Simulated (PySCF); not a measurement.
Members of one family of related compounds. Computed with PySCF 2.14.0, density-fitted response routines, TDDFT CAM-B3LYP/def2-SVPD, vertical, gas phase, core orbitals frozen in the response. Geometries: GFN2-xTB; one conformer of each isolated species. Triplets are in the Tamm–Dancoff approximation. 'Strongest' means the level of largest summed f among the lowest 8 singlets; it needn't be the same kind of state in each.

Question: Rank by computed HOMO–LUMO gap, lowest first.
A. `C[SiH2]O[Si@@H](C)CCl`
B. `C[SiH2]O[Si@@H](C)Cl`
C. `C[SiH2]O[Si@H](C)CF`
D. `C[SiH2]O[Si@@H](C)F`

Answer: A (10.17 eV), C (10.45 eV), B (10.79 eV), D (11.02 eV).

```tsv
SMILES	gap (eV)	f (strongest)	first f ≥ 0.01 (nm)	f (S1)	α (au)	T1 (eV)	S1 mainly
C[SiH2]O[Si@@H](C)CCl	10.17	0.08	183	0.027	102.2	6.12	H→L (53%)
C[SiH2]O[Si@H](C)CF	10.45	0.05	161	0.007	90.4	6.76	H→L+1 (41%)
C[SiH2]O[Si@@H](C)Cl	10.79	0.12	152	0.007	89.5	7.44	H→L (36%)
C[SiH2]O[Si@@H](C)F	11.02	0.09	148	0.008	76.3	7.47	H→L (44%)
```

H and L stand for HOMO and LUMO.

Cost: 4 timed runs behind this (TDDFT CAM-B3LYP/def2-SVPD; inputs of 15 to 18 atoms) took 63 s to 2.4 min of wall time each, on one thread of Arm Neoverse V2 or Intel Xeon at 2.5 GHz. The hosts were shared with other jobs, which can slow a run.
